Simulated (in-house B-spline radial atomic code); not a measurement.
Orbital energies and mean radii along the 53-electron series, configuration 1s2 2s2 2p6 3s2 3p6 3d10 4s2 4p6 4d10 4f5/2(6) 4f7/2(1). The effective charge is n√(-2ε), a non-relativistic measure. Computed with a radial B-spline atomic code at the basis-set limit: Dirac-Hartree-Fock, jj configuration that fills j = l - 1/2 first, finite nuclei.

For ions that NIST doesn't list, the configuration is carried over from the isoelectronic series.

```
  ion    Z  energy of 4s1/2 (Eh)  mean radius of 4s1/2 (bohr)  energy of 4d5/2 (Eh)  mean radius of 4d5/2 (bohr)  effective charge of 4s1/2
Rf51+  104               -163.16                      0.25314               -119.86                      0.28109                     72.258
Db52+  105               -168.85                      0.24904               -123.86                      0.27722                     73.507
Sg53+  106                     ?                            ?                     ?                            ?                          ?
Bh54+  107               -180.64                      0.24109               -132.07                      0.26977                     76.029
Hs55+  108               -186.74                      0.23723               -136.27                      0.26619                     77.303
Mt56+  109                     ?                            ?                     ?                            ?                          ?
Ds57+  110               -199.37                      0.22972               -144.87                      0.25931                     79.874
Rg58+  111               -205.91                      0.22606               -149.26                      0.25599                     81.174
```

Problem. Fill in the row of Sg53+.

Solution. energy of 4s1/2 (Eh): -174.68; mean radius of 4s1/2 (bohr): 0.24503; energy of 4d5/2 (Eh): -127.94; mean radius of 4d5/2 (bohr): 0.27344; effective charge of 4s1/2: 74.764.

Problem. Fill in the row of Mt56+.

Solution. energy of 4s1/2 (Eh): -192.98; mean radius of 4s1/2 (bohr): 0.23344; energy of 4d5/2 (Eh): -140.54; mean radius of 4d5/2 (bohr): 0.2627; effective charge of 4s1/2: 78.584.

Problem. How does the screening of 4s1/2 change?

Solution. Z less the effective charge goes from 31.74 at Z = 104 to 29.83 at Z = 111.

Cost: 8 timed runs behind this took 0.54 to 0.82 s of wall time each (median 0.7 s), on one thread (processor not recorded).
